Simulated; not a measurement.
Reaction (ligand exchange at the Al–C bond): `CO[CH2][AlH][SiH3]` + NH₃ → `[NH2][AlH][SiH3]` + `COC`

Calculated with an electronic-structure code (gas phase, PBE0-D4/def2-TZVP geometries, no zero-point term in ΔE). CCSD(T)/CBS adds triple-zeta CCSD(T) − MP2 to the extrapolated MP2 energy (def2 sets, frozen cores). This one scheme is used for every species. DFT in def2-TZVPP. One conformer a species, not always the lowest.

`CO[CH2][AlH][SiH3]`:

Cartesian coordinates in Å:
```
C -0.834 1.047 1.378
O -1.466 -0.113 0.936
C -1.610 -0.132 -0.475
Al 0.081 -0.468 -1.464
Si 2.191 -0.877 -0.272
H -0.712 0.976 2.459
H -1.421 1.947 1.139
H 0.165 1.167 0.921
H -2.137 0.772 -0.825
H -2.290 -0.964 -0.705
H 0.015 -0.528 -3.056
H 3.049 0.344 -0.349
H 2.982 -1.997 -0.861
H 1.986 -1.175 1.174
```

NH₃:

Cartesian coordinates in Å:
```
N 0.226 0.026 -0.166
H 0.485 -0.131 0.801
H -0.352 0.857 -0.188
H -0.359 -0.751 -0.446
```

`[NH2][AlH][SiH3]`:

```xyz
9

N     1.789    0.782   -0.330
Al    0.437    0.428    0.754
Si   -1.484   -0.776   -0.176
H     1.827    0.525   -1.303
H     2.630    1.268   -0.064
H     0.566    0.917    2.258
H    -1.718   -2.069    0.531
H    -1.305   -1.090   -1.623
H    -2.743    0.015   -0.049
```

`COC`:

Cartesian coordinates in Å:
```
C -0.833 -0.599 0.544
O 0.510 -0.637 0.154
C 0.893 0.525 -0.526
H -1.033 0.242 1.223
H -1.053 -1.532 1.064
H -1.503 -0.508 -0.323
H 0.774 1.419 0.103
H 1.944 0.420 -0.796
H 0.302 0.669 -1.443
```

```
level  ΔE (kJ/mol)
  PBE       -118.0
 PBE0       -122.0
```

Problem. What does CCSD(T)/CBS give? (An estimate is asked.)

Solution. The calculation gave: -123.8 kJ/mol. The listed levels differ from it by 5.8, 1.8 kJ/mol.

Largest T1 diagnostic among the species: 0.013.

From PBE to PBE0 (25 % exact exchange), in def2-TZVPP and without D4, ΔE moves by −4.0 kJ/mol. The D4 term adds +7.6 kJ/mol with B3LYP and +4.5 kJ/mol with PBE0; it sums over pairs of atoms, weighted by their polarisabilities, and B3LYP, whose exchange is more repulsive, gets the larger term.

B3LYP here is the variant with VWN-RPA as its local correlation; programs differ in this.

CCSD(T)/CBS has its own doubt, a few kJ/mol and more with outer-core shells, so smaller differences from it don't rank the levels.

Wall-clock times of runs on species here (4 to 14 atoms): PBE0-D4/def2-TZVPP single point (4 runs), 0.46 to 4.6 s each; PBE0-D4/def2-TZVP relaxation (4 runs), 2.4 s to 1.7 min each; CCSD(T)/def2-TZVPP single point (4 runs), 1.6 s to 18 min each; PBE0-D4/def2-TZVP vibrational analysis (3 runs), 7.5 to 72 s each. They ran on 2 to 4 threads of various AMD EPYC and Arm Neoverse processors. The hosts were shared, and the program was a development build.
